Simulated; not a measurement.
Values are calculated unless marked as measured or tabulated.
Question: The mean radii <r> (bohr) of the occupied orbitals of an atom or ion are listed with their occupations. Code: a radial shooting solver on a logarithmic mesh with Libxc functionals. Model: scalar-relativistic Kohn-Sham, PBE, spin-polarised, spherical densities, finite nucleus; Fermi nuclear charge, rms radius of each element as measured or else 0.836 A^(1/3) + 0.57 fm.

| orbital | occ. | <r> |
|---|---|---|
| 1s down | 1 | 0.01366 |
| 1s up | 1 | 0.01366 |
| 2s up | 1 | 0.05733 |
| 2s down | 1 | 0.05733 |
| 2p up | 3 | 0.05340 |
| 2p down | 3 | 0.05340 |
| 3s up | 1 | 0.1479 |
| 3s down | 1 | 0.1479 |
| 3p up | 3 | 0.1521 |
| 3p down | 3 | 0.1521 |
| 3d up | 5 | 0.1383 |
| 3d down | 5 | 0.1383 |
| 4s up | 1 | 0.3203 |
| 4s down | 1 | 0.3203 |
| 4p up | 3 | 0.3449 |
| 4p down | 3 | 0.3449 |
| 4d up | 5 | 0.3580 |
| 4d down | 5 | 0.3580 |
| 4f up | 7 | 0.3546 |
| 4f down | 7 | 0.3546 |
| 5s up | 1 | 0.6679 |
| 5s down | 1 | 0.6669 |
| 5p up | 3 | 0.7520 |
| 5p down | 3 | 0.7506 |
| 5d up | 5 | 0.8843 |
| 5d down | 5 | 0.8822 |
| 6s up | 1 | 1.464 |
| 6s down | 1 | 1.470 |
| 6p up | 3 | 1.776 |
| 6p down | 3 | 1.792 |
| 5f up | 3 | 1.403 |

Name the element and its charge. Open shells, if any, are filled with parallel spins first.

Answer: Z = 92, uranium, charge +3: U3+ in [Rn] 5f3. The 1s radius gives Z: for a bare nucleus <r> = (2 gamma + 1)/(2Z) with gamma = sqrt(1 - (Z/c)^2), 0.01349 bohr for Z = 92, and screening makes it slightly larger (0.01366 here). The occupations add up to 89, and the charge is Z minus that.

Time and hardware: the run behind this took 0.31 s of wall time on one thread of Arm Neoverse V2. The host was shared with other jobs, which can slow a run.
